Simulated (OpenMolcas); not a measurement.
Ni2+: moving the ligands

Ni2+ with 5 ligands (cyanide (C-bound), bromide on the axis) in square pyramidal coordination (C4v) at 2.14 Å, the axial distance 2.705 Å. A charge of +0.6 e stands 2.8 Å behind each ligand. Ligand basis ANO-RCC-VDZP.
```
Ni    0.0000    0.0000    0.0000
C     2.1400    0.0000    0.0000
N     3.3000    0.0000    0.0000
C     0.0000    2.1400    0.0000
N     0.0000    3.3000    0.0000
C    -2.1400    0.0000    0.0000
N    -3.3000    0.0000    0.0000
C     0.0000   -2.1400    0.0000
N     0.0000   -3.3000    0.0000
Br    0.0000    0.0000    2.7050
```

- Program: OpenMolcas
- Method: CASSCF
- Basis: ANO-RCC-VTZP [6s5p3d2f1g]
- Scalar Hamiltonian: DKH2, point nucleus
- Active space: 8 electrons in 5 orbitals (3d)
- State averaging: 2S+1 = 3 even, 10 roots; 2S+1 = 1 even, 15 roots
- Spin-orbit coupling: RASSI with atomic mean-field integrals over the reference wave functions

Runs around this geometry, states. Energies in cm-1 above the lowest state or level, χT in cm3 K/mol.

| R (Å) | Axial / equatorial distance | Ground state | First state of that spin | First gap with spin-orbit (degeneracies) | χT at 300 K | First state of another spin |
| --- | --- | --- | --- | --- | --- | --- |
| 2.01 | 1.188 | 2S+1 = 3 | 4737 | 35.7 (1, 2) | 1.426 | 2S+1 = 1: 8502 |
| 1.91 | 1.264 | 2S+1 = 3 | 5298 | 33.6 (1, 2) | 1.359 | 2S+1 = 1: 3193 |
| 2.14 | 1.264 | 2S+1 = 3 | 2905 | 54.3 (1, 2) | 1.694 | 2S+1 = 1: 11686 |

Without dynamic correlation the repulsion within the d shell is too large (B by tens of per cent), so at a given field states of lower spin stand too high. Ligand-to-metal charge-transfer states are missing. With cyanide B can be far above the real value. With no ligand orbital active B as a rule stays too high, so bands that hang on it stand too high and its fall with covalency is understated. No π* orbital is active, which lowers the field, and the bond length is a model value, so 10Dq can be off either way by tens of per cent, and charge-transfer states below the high d-d states are missing. This shell can be high or low spin here, a state of another spin lies low, and with metal d orbitals alone active their balance is uncertain, so the ground spin may be wrong (holds for R = 2.01, ratio = 1.188; R = 1.91, ratio = 1.264). No measured value stands beside these numbers; the geometry was imposed, not optimised, and the real ion may take another.

A state without a sure symmetry label is named by its multiplicity alone.

Cost: 3 timed runs behind this (inputs of 10 atoms) took 2.1 to 2.6 min of wall time each, on one thread of Arm Neoverse V1. Launch command: `OMP_NUM_THREADS=1 MOLCAS_MEM=2457 MOLCAS_PROJECT=a pymolcas a.inp > a.log`. The hosts were shared with other jobs, which can slow a run.
